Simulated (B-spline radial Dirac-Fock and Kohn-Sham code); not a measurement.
Magnetic form factor of the 4d shell of Np⁵⁵⁺

System: Np⁵⁵⁺, 1s2 2s2 2p6 3s2 3p6 3d10 4s2 4p6 4d2.

Method: Dirac-Fock densities. Computed with a radial atomic solver. ⟨j_K⟩ is the integral of the 4d radial density with the spherical Bessel function j_K(4πsr), s = sin θ/λ.

```csv
s (Å⁻¹),⟨j0⟩,⟨j2⟩,⟨j4⟩
0,1.0000,0.0000,0.0000
0.09,0.9939,0.0025,0.0000
0.11,0.9908,0.0037,0.0000
0.13,0.9872,0.0051,0.0000
0.16,0.9807,0.0077,0.0000
0.2,0.9700,0.0119,0.0001
0.25,0.9535,0.0184,0.0001
0.31,0.9293,0.0279,0.0003
0.39,0.8901,0.0430,0.0007
0.48,0.8377,0.0628,0.0016
0.59,0.7640,0.0897,0.0034
0.73,0.6594,0.1259,0.0074
0.91,0.5175,0.1701,0.0159
1.12,0.3580,0.2107,0.0310
1.39,0.1872,0.2354,0.0571
```

Radial moments of the shell: ⟨r²⟩ = 0.1031, ⟨r⁴⟩ = 0.01545, ⟨r⁶⟩ = 0.003016 in powers of bohr.
